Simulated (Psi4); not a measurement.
C3H9BeClSi (SMILES C[Si](C)(C)[Be][Cl]), singlet, geometry from GFN2-xTB (such geometries of metal compounds can be far from the true shape).

Input for Psi4:
```
memory 2 GB

molecule {
0 1
Be    0.57276793    1.10608727    0.51692387
Cl    1.32142803    2.55184454    1.19259067
Si   -0.36502217   -0.70490396   -0.32943303
C    -2.27210535   -0.79016630   -0.11978290
C     0.25637240   -2.35609242    0.42927278
C    -0.09806094   -0.93574445   -2.21719187
H    -2.68776913   -1.69677639   -0.55068859
H    -2.55409025   -0.76957396    0.92864361
H    -2.75910844    0.05201117   -0.60217564
H     0.06815047   -2.39356898    1.49805979
H     1.32570327   -2.47777711    0.28483594
H    -0.23232321   -3.21747275   -0.01749169
H     0.95812655   -1.00475870   -2.45976697
H    -0.50444444   -0.09896543   -2.77736237
H    -0.57651920   -1.83814971   -2.58751661
}

set {
  basis sto-3g
}

energy('b3lyp')
print_variables()
```

Q: What is the computed number of basis functions (B3LYP/STO-3G in Psi4)?

A: 47

Q: Estimate the total energy that B3LYP/STO-3G returns for this input.

A: -874.3582 Eh

Q: Predict the dipole moment from B3LYP/STO-3G.

A: 0.51 D
